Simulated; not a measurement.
Lv, configuration [Rn] 5f14 6d10 7s2 7p4 (a chosen configuration; the ground configuration is not known). Method: scalar-relativistic Kohn-Sham, Wu-Cohen GGA, spin-polarised, spherical densities, finite nucleus; open shells are filled with parallel spins first (spin-orbit coupling, left out, can overturn this in heavy ions); Fermi nuclear charge, rms radius 6.12 fm (estimated from 0.836 A^(1/3) + 0.57 fm); computed with a radial shooting solver on a logarithmic mesh with Libxc functionals.

Radial electron density D(r) = 4 pi r^2 rho(r):

r (bohr),D(r) (e/bohr),spin D(r)
0.0009642,82.69,-0.000139
0.001328,107.8,-0.000159
0.001829,135.4,-0.000151
0.002498,161.5,-0.0000691
0.00344,181.7,0.000184
0.004738,188.7,0.000792
0.006524,179.3,0.00206
0.008985,160.9,0.00439
0.01237,155.2,0.00789
0.01704,183.7,0.0113
0.02347,232.1,0.0111
0.03232,243.0,0.00387
0.0445,203.9,-0.00282
0.06129,205.5,0.00788
0.08372,246.3,0.0184
0.1153,202.1,0.000257
0.1588,173.7,0.0185
0.2187,189.3,0.0213
0.3011,106.8,0.0103
0.4147,82.76,0.0615
0.5711,72.13,-0.00914
0.7865,39.33,0.158
1.083,23.63,0.0116
1.492,12.33,0.0941
2.038,5.587,0.727
2.806,2.424,0.850
3.864,0.8749,0.413
5.322,0.1824,0.0835
7.329,0.01822,0.00681
10.09,0.0006336,0.000141

D(r) has 5 maxima, at r = 0.00463, 0.0291, 0.0858, 0.202, 0.460 bohr, and minima at 0.0113, 0.0522, 0.147, 0.380 bohr, inside which lie 1.76, 10.45, 30.32, 62.92 electrons.

Time and hardware: the calculation behind this took 0.41 s on one thread (processor not recorded).
